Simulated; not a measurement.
`C[O][Al]([SH])[SH]` + `[F][Ga]([F])[Br]` → `[SH][Al]([SH])[Br]` + `C[O][Ga]([F])[F]`  (redistribution)

Gas-phase electronic energies from the program, PBE0-D4/def2-TZVP geometries. CCSD(T)/CBS adds triple-zeta CCSD(T) − MP2 to the extrapolated MP2 energy (def2 sets, frozen cores). Functionals use def2-TZVPP. For Br, Ga outer-core shells are correlated without core-valence functions, which leaves a few kJ/mol of doubt a bond. Scalar relativity is left out up to krypton. One conformer a species, not always the lowest.

`C[O][Al]([SH])[SH]`:

Z-matrix (Å, degrees):
```
C
O 1 1.399
H 1 1.097 2 112.6
H 1 1.094 2 109.9 3 120.5
H 1 1.094 2 110.0 3 -120.5
Al 2 1.676 1 136.0 3 0.5
S 6 2.172 2 118.7 1 -179.9
S 6 2.178 2 120.1 1 -0.1
H 7 1.345 6 91.4 2 -0.1
H 8 1.344 6 92.6 2 -179.9
```

`[F][Ga]([F])[Br]`:

Cartesian coordinates in Å:
```
F 0.693 -0.010 1.646
Ga 0.018 0.082 0.055
F -0.335 1.673 -0.527
Br -0.377 -1.745 -1.174
```

`[SH][Al]([SH])[Br]`:

Z-matrix (Å, degrees):
```
Al
S 1 2.170
Br 1 2.242 2 117.5
S 1 2.170 2 125.0 3 180.0
H 2 1.345 1 93.5 3 179.5
H 4 1.344 1 93.6 2 -0.5
```

`C[O][Ga]([F])[F]`:

Z-matrix (Å, degrees):
```
C
O 1 1.417
H 1 1.095 2 113.3
H 1 1.093 2 109.0 3 -120.8
H 1 1.093 2 109.1 3 120.8
Ga 2 1.750 1 122.4 3 -0.2
F 6 1.729 2 121.3 1 -180.0
F 6 1.739 2 121.5 1 0.1
```

```
         level  ΔE (kJ/mol)
        B2PLYP         44.7
CCSD/CBS(def2)         41.0
```

Q: What does CCSD(T)/CBS give? (An estimate is asked.)

A: the program gave: +39.0 kJ/mol. The listed levels differ from it by 5.7, 2.0 kJ/mol.

Largest T1 diagnostic among the species: 0.014.

In def2-TZVPP, CCSD(T) changes the Hartree–Fock value by −11.3 kJ/mol (the triples alone add −1.9 kJ/mol) and MP2 changes it by −13.9 kJ/mol.

CCSD(T)/CBS has its own doubt, a few kJ/mol and more with outer-core shells, so smaller differences from it don't rank the levels.

Wall times of runs on species here (4 to 10 atoms): PBE0-D4/def2-TZVPP single point (4 runs), 2.2 to 7 s each on 2 to 4 threads; PBE0-D4/def2-TZVP relaxation (4 runs), 19 s to 2 min each on 2 to 4 threads, plus one NVIDIA H100 GPU for one of the runs; CCSD(T)/def2-TZVPP single point (4 runs), 7.5 s to 3.3 min each on 2 to 4 threads, plus one NVIDIA H100 GPU for one of the runs; PBE0-D4/def2-TZVP vibrational analysis (3 runs), 22 s to 5.2 min each on 2 to 4 threads. The processor was AMD EPYC 7R13 (where recorded). Some hosts and some GPUs were shared with other jobs. The program was a development build.
